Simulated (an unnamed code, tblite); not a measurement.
Cost and result up the ladder for Sn(vinyl)I3 (C₂H₃I₃Sn) (9 atoms). The state is a singlet with charge 0. Geometry: PBE-D4/def2-SVP.

```tsv
atom	x (Å)	y (Å)	z (Å)
Sn1	0.3387	1.1947	-0.3879
C2	-0.7992	-0.5182	0.2562
C3	-0.2191	-1.6988	0.5163
H4	-1.8861	-0.3513	0.3550
H5	0.8666	-1.8717	0.4191
H6	-0.8184	-2.5670	0.8457
I7	2.2188	1.8525	1.4630
I8	-1.3435	3.2940	-0.7526
I9	1.6422	0.6657	-2.7149
```

The unnamed code on 2 threads of AMD EPYC 7R13 on a shared host and a share (18 GiB) of an NVIDIA H100 80GB HBM3. Times are rough, summed over both states, and most runs start from the orbitals of an earlier one. PBE0-D4/def2-TZVP serves as the yardstick here, not as an exact answer. The other state is a doublet.

In the def2 sets I, Sn take a core potential; there is no spin–orbit coupling. The xTB rows come from tblite. HOMO above LUMO, or a gap near zero within one spin, warns that the state may not be the lowest or that an electron is smeared out.

Raw xTB energies of ions are shifted by several eV.

```tsv
level	functions	wall time	vertical IE (eV)	difference from PBE0-D4/def2-TZVP (eV)	remarks
GFN1-xTB	50	–	13.85	4.64	–
GFN2-xTB	47	–	14.00	4.79	–
revPBE-D4/def2-TZVP (with forces)	280	20 s	8.68	-0.52	gap within one spin near zero (+1 doublet)
PBE-D4/def2-TZVP	280	29 s	8.72	-0.49	gap within one spin near zero (+1 doublet)
PBE0-D4/def2-TZVP	280	48 s	9.21	0.00	–
```
